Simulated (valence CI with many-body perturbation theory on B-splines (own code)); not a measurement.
# Lr³⁸⁺: calculated level list

Calculated by relativistic CI+MBPT: five valence electrons over a frozen Dirac-Fock core [Kr] 4d10 4f14, radial functions for each j: 9 s, 9 p, 8 d, 6 f, 3 g, 1 h, with the one-electron correlation potential Σ1, the two-electron term Σ2, the three-electron term Σ3, Breit, model QED; selected CI, second order for the rest (own B-spline code, finite nucleus).

The last digits are not significant, and no measured levels were compared; by estimate large intervals hold to a few tenths of a per cent, small ones and those within an open d or f shell to about a per cent. The list stops below the first excitations out of the core.

Levels 1 to 9 of 9, with energies above the lowest level, (5s^2 5p1/2^2 5p3/2) J=3/2. "Leading %" is the weight of the configuration and term that name the level; weights of strongly mixed levels are sums over their largest components and can fall short. In the jj column 3d3/2^4 stands for four electrons in 3d with j = 3/2. Lifetimes count E1, E2, E3, M1 and M2 decay at the calculated energies, and are blank where another channel may lead or the interval is too uncertain; long ones can be off by a factor of two.

```csv
No.,Configuration,Term,J,E (cm⁻¹),Leading %,Leading jj,Lifetime,g
1,5s²5p³,²P°,3/2,0,48,5s^2 5p1/2^2 5p3/2 (100 %),,1.345
2,5s²5p²5d,²D,3/2,1126900,42,5s^2 5p1/2^2 5d3/2 (99 %),26.4 ps,0.789
3,5s²5p³,⁴S°,3/2,1173700,55,5s^2 5p1/2 5p3/2^2 (99 %),34.4 ns,1.463
4,5s²5p³,²D°,5/2,1205500,99,5s^2 5p1/2 5p3/2^2 (99 %),86.8 ns,1.196
5,5s²5p³,²P°,1/2,1247900,99,5s^2 5p1/2 5p3/2^2 (99 %),47.6 ns,0.660
6,5s²5p²5d,²D,5/2,1381500,34,5s^2 5p1/2^2 5d5/2 (98 %),2.15 ps,1.203
7,5s5p⁴,⁴P,5/2,1912300,68,5s 5p1/2^2 5p3/2^2 (97 %),2.81 ps,1.470
8,5s5p⁴,²S,1/2,2003500,62,5s 5p1/2^2 5p3/2^2 (96 %),1.31 ps,2.049
9,5s5p⁴,²P,3/2,2011100,47,5s 5p1/2^2 5p3/2^2 (94 %),644 fs,1.185
```

The ionisation energy to 5s²5p² ³P0 of the next ion comes out as 1398 eV (NIST: 1410 ± 70 eV (theoretical)). All 9 levels together are meant to be complete up to 2250500 cm⁻¹.

Cost: the calculation behind this took 2.3 min of wall time on one thread of Arm Neoverse V2. The host was shared with other jobs.
